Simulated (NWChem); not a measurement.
|  | SMILES | formula | geometry optimised at |
|---|---|---|---|
| A | [SbH3] | SbH3 | PBE0-D3(BJ)/def2-TZVP |
| B | C[Se]F | CH3FSe | PBE0/def2-SVP |
| C | [Ca]([Br])[Br] | CaBr2 | PBE0/def2-SVP |
| D | C[S][Be][F] | CH3BeFS | PBE0/def2-SVP |

Task: Rank by lowest singlet excitation energy, lowest first, as NWChem gives it at PBE/def2-SVPD, TDA; def2 core potentials past Kr. Flexible species stand in one conformer each, which need not be the lowest.

Result: B (2.98 eV), C (3.75 eV), D (4.68 eV), A (6.12 eV)
